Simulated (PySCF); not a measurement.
Family: icosahedral heteroboranes. Gas-phase values, no solvent. Each species was relaxed from one start; no search for lower structures was made at this level. In the def2 sets, heavy atoms carry core potentials. All members: neutral, multiplicity 1. Level: ωB97X-D3(BJ)/def2-SVPD // PBE0-D3(BJ)/def2-SVP (PySCF). Delta-SCF ions had no search for a lower state.  The removal energy is E(N − 1 electrons) − E(N electrons) at the parent's geometry; ε(HOMO) is measured against the vacuum level.

```tsv
species	−ε(HOMO) (eV)	vertical ionisation energy (Delta-SCF) (eV)
ortho-As2B10H10	10.84	10.68
ortho-P2B10H10	10.96	10.78
para-Si2B10H12	11.05	10.85
TeB11H11	11.21	withheld
SeB11H11	11.45	11.08
```

Problem. Fit vertical ionisation energy (Delta-SCF) = a + b·x to the 4 complete rows by least squares, with x = −ε(HOMO) in eV. Give a, b and the rms residual, and predict the withheld value.

Solution. Means of the 4 rows: x̄ = 11.075, ȳ = 10.848 eV. Σ(x − x̄)² = 0.2097 and Σ(x − x̄)(y − ȳ) = 0.13425, so b = 0.640 and a = ȳ − b·x̄ = 3.760 eV. The rms residual is 0.014 eV. At x = 11.21 the line gives 10.93 eV. The run for TeB11H11 gave 10.80 eV, so the line is off by 0.13 eV, more than twice the rms residual.

Codes: PySCF.
